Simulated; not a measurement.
The numbers below are computed, except where a source is named.
Mt, 109 electrons, occupied as [Rn] 5f14 6d7 7s2 (a chosen configuration; the ground configuration is not known).

Code: a radial shooting solver on a logarithmic mesh with Libxc functionals. Model: Dirac Kohn-Sham, PBE, spin-unpolarised, spherical densities, point nucleus; open shells fill j = l - 1/2 first.

Energy parts (hartree):
part                        energy
total                  -44067.8437
kinetic                 62243.7830
electron-nucleus      -121487.9531
Hartree                 15843.6020
exchange-correlation     -667.2756

Orbitals (lengths in bohr, moments of r in powers of bohr; <r^-3> diverges for s and p1/2; r(90%) holds 90 % of the orbital's charge):
orbital  occ.  eigenvalue (hartree)  r(90%)  <r^-3>
1s1/2       2             -6575.759  0.0195       -
2s1/2       2             -1318.381  0.0681       -
2p1/2       2             -1275.809  0.0578       -
2p3/2       4             -932.6642  0.0751   66660
3s1/2       2             -350.0306   0.166       -
3p1/2       2             -331.1609   0.159       -
3p3/2       4             -248.6694   0.190   17880
3d3/2       4             -221.8198   0.169    3232
3d5/2       6             -207.3196   0.177    2203
4s1/2       2             -98.16596   0.344       -
4p1/2       2             -89.36298   0.343       -
4p3/2       4             -66.12659   0.402    5169
4d3/2       4             -53.18281   0.399   909.3
4d5/2       6             -49.34345   0.415   598.2
4f5/2       6             -32.32617   0.399   161.1
4f7/2       8             -31.21014   0.406   146.7
5s1/2       2             -24.55840   0.673       -
5p1/2       2             -20.76619   0.693       -
5p3/2       4             -14.27816   0.812    1434
5d3/2       4              -8.96852   0.882   225.0
5d5/2       6              -8.04157   0.920   144.7
6s1/2       2              -4.10188    1.41       -
6p1/2       2              -2.82201    1.54       -
5f5/2       6              -1.88677    1.17   27.06
5f7/2       8              -1.70652    1.20   24.09
6p3/2       4              -1.58939    1.91   251.0
7s1/2       2              -0.29738    3.97       -
6d3/2       4              -0.25709    2.94   20.68
6d5/2       3              -0.17745    3.28   11.76
7p1/2       0              -0.08951    5.70       -

The highest occupied level is 6d5/2 at -4.829 eV. The density falls to 0.001 e/bohr^3 at r = 4.54 bohr.

Run time: the calculation behind this took 0.36 s of wall time on one thread (processor not recorded).
